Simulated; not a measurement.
A made-up structure of C$_{2}$H$_{5}$BSi, closed shell:

```xyz
9
angstrom
B -0.2994 2.1129 -1.1129
C -0.2729 0.9391 -0.2798
Si -0.5925 -0.1297 1.0032
C 0.3034 -1.7893 0.8640
H 0.3568 2.1138 -2.1204
H -0.9510 3.0791 -0.8321
H 1.3810 -1.6130 0.8503
H 0.4062 0.2982 0.2219
H 0.0521 -2.4390 1.7008
```

It is relaxed with PBE-D4/def2-SVP and then PBE0-D4/def2-TZVP. Atoms count as bonded within 1.22 times the sum of their covalent radii (H–H: 0.88 Å). The end point is not checked to be a true minimum.

Does its bonding change? (A judgement: the text doesn't fix the answer.)

The calculation gives: Yes. Formed: B1–Si3, Si3–H6; broken: Si3–H8.

Where it ends: The first stage lowers the energy by 3.63 eV in 23 steps. It ends as C₂H₅BSi ([CH2][Si]12[H][BH]1[CH]2):
```csv
atom,x (Å),y (Å),z (Å)
B1,-0.0258,1.7269,-0.7650
C2,0.2015,0.5018,-1.4952
Si3,0.0821,-0.1419,0.1090
C4,0.0327,-1.1406,1.4696
H5,-0.1479,2.9038,-0.8643
H6,-0.1504,1.4427,0.5415
H7,-0.1317,-0.7427,2.4611
H8,0.3560,0.2311,-2.5242
H9,0.1672,-2.2092,1.3626
```

Labels in which every atom is bracketed show which atoms are joined, not bond orders.

For scale, one of the runs: PBE0-D4/def2-TZVP relaxation, 160 basis functions, launched by `dft run in.yaml --threads 2 --pin off --events-out ev --progress --plain --max-ram 4352MiB`. The run took about 88 s on 2 CPU threads of an Arm Neoverse V2 (shared host).
